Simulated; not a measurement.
Species: Sc2+. Configuration: [Ne] 3s2 3p4 3d1 4p2 (not the ground configuration). Calculated with a radial shooting solver on a logarithmic mesh with Libxc functionals: non-relativistic Kohn-Sham, SCAN, spin-polarised, spherical densities, point nucleus; open shells are filled with parallel spins first; meta-GGA in the generalised Kohn-Sham scheme.

Unscreened Slater integrals over Kohn-Sham orbitals (eV). They are taken over the spin-up orbitals.

integral,value
"F0(4p,4p)",7.9632
"F2(4p,4p)",4.3121
"F0(4p,3d)",9.9904
"F2(4p,3d)",2.6736
"G1(4p,3d)",1.0107
"G3(4p,3d)",0.92270
"F0(4p,3p)",10.150
"F2(4p,3p)",2.3662
"G0(4p,3p)",0.59659
"G2(4p,3p)",0.71561
"F0(4p,3s)",10.204
"G1(4p,3s)",0.71699
"F0(3d,3d)",19.900
"F2(3d,3d)",9.6114
"F4(3d,3d)",6.0680
"F0(3d,3p)",21.042
"F2(3d,3p)",10.288
"G1(3d,3p)",12.740
"G3(3d,3p)",7.8328
"F0(3d,3s)",21.538
"G2(3d,3s)",9.8185
"F0(3p,3p)",22.477
"F2(3p,3p)",11.427
"F0(3p,3s)",23.030
"G1(3p,3s)",15.417
"F0(3s,3s)",23.639

Derived for the open shells (J is the average intra-shell exchange parameter used in DFT+U). 3p: J = F2/5 = 2.285 eV; in LS coupling 1D lies 6 F2/25 = 2.742 eV above 3P. 3d: Racah B = F2/49 - 5 F4/441 = 0.1274 eV, C = 35 F4/441 = 0.4816 eV, C/B = 3.78, F4/F2 = 0.631, J = (F2 + F4)/14 = 1.120 eV. 4p: J = F2/5 = 0.8624 eV; in LS coupling 1D lies 6 F2/25 = 1.035 eV above 3P.

Timing: the calculation behind this took 0.1 s of wall time on one thread (processor not recorded).
